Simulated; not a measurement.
The phosphorus ion P13+, configuration 1s1 2s1 (not the ground configuration). Method: Dirac Kohn-Sham, relativistic LDA (MacDonald-Vosko exchange, VWN5 correlation), spin-unpolarised, spherical densities, finite nucleus; Fermi nuclear charge, rms radius 3.1889 fm; computed with a radial shooting solver on a logarithmic mesh with Libxc functionals.

Unscreened Slater integrals over Kohn-Sham orbitals (cm^-1). Large and small components are both included.

integral,value
"F0(2s1/2,2s1/2)",476090
"F0(2s1/2,1s1/2)",665510
"G0(2s1/2,1s1/2)",67675
"F0(1s1/2,1s1/2)",2044700

The run behind this needed 0.03 s of wall time on one thread (processor not recorded).
